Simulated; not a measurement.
Reactions of CH6B2O, SMILES `BCBO`.

Gas-phase electronic energies from the program, PBE0-D4/def2-TZVP geometries. CCSD(T)/CBS is the MP2 limit (def2-TZVPP, def2-QZVPP) plus CCSD(T) − MP2 in def2-TZVPP, frozen cores. This one scheme is used for every species. DFT in def2-TZVPP. B3LYP here is the variant with VWN-RPA as its local correlation; programs differ in this. For Ga outer-core shells are correlated without core-valence functions, which leaves a few kJ/mol of doubt a bond. Scalar relativity is left out up to krypton. One conformer a species, not always the lowest.

| reaction | B2PLYP (kcal/mol) | ωB97X-V (kcal/mol) | B3LYP-D4 (kcal/mol) |
| --- | --- | --- | --- |
| `BCBO` + H₂S → `BCBS` + H₂O | 12.1 | 11.9 | 11.7 |
| `BCBO` + `C#CCC(C)=O` → `BCBCC#C` + acetic acid | 21.9 | 19.4 | 20.7 |
| `BCBO` + `[NH2][GaH2]` → `NBO` + `B[CH2][GaH2]` | -16.3 | -15.5 | -16.9 |
| `BCBO` + H₂ → `BCB` + H₂O | 30.2 | 29.8 | 30.6 |
| `BCBO` + `C#C[SiH](C)Cl` → `B[SiH](C)C#C` + `OBCCl` | 48.3 | 47.0 | 47.1 |
| `BCBO` + `C=O` → `BCC=O` + `BO` | 5.0 | 4.8 | 4.9 |
| `BCBO` + `[SiH3]S` → `OBS[SiH3]` + `BC` | -12.4 | -11.9 | -12.9 |
| `BCBO` + H₂S → `OBS` + `BC` | -13.8 | -13.2 | -13.6 |
| `BCBO` + H–F → `BCBF` + H₂O | -2.2 | -2.3 | -2.1 |
| `BCBO` → `CBBO` | 11.0 | 10.6 | 10.3 |

(1) Give the CCSD(T)/CBS values in the same order. (Best estimate.)

Largest T1 diagnostic: 0.016, for `BCBCC#C`.

Results:

(1) Computed: 10.2, 21.0, -15.8, 29.2, 47.9, 5.7, -12.2, -12.9, -1.5, 11.3 kcal/mol.

Wall times of runs on species here (2 to 14 atoms): PBE0-D4/def2-TZVPP single point (25 runs), 0.05 to 9.6 s each; wB97X-V/def2-TZVPP single point (25 runs), 0.15 to 25 s each; MP2/def2-QZVPP single point (16 runs), 4.2 to 55 s each; PBE0-D4/def2-TZVP vibrational analysis (24 runs), 0.15 s to 5.5 min each. They ran on 2 to 4 threads of various AMD EPYC, Arm Neoverse and Intel Xeon processors (where recorded). Some hosts were shared, and the program was a development build.
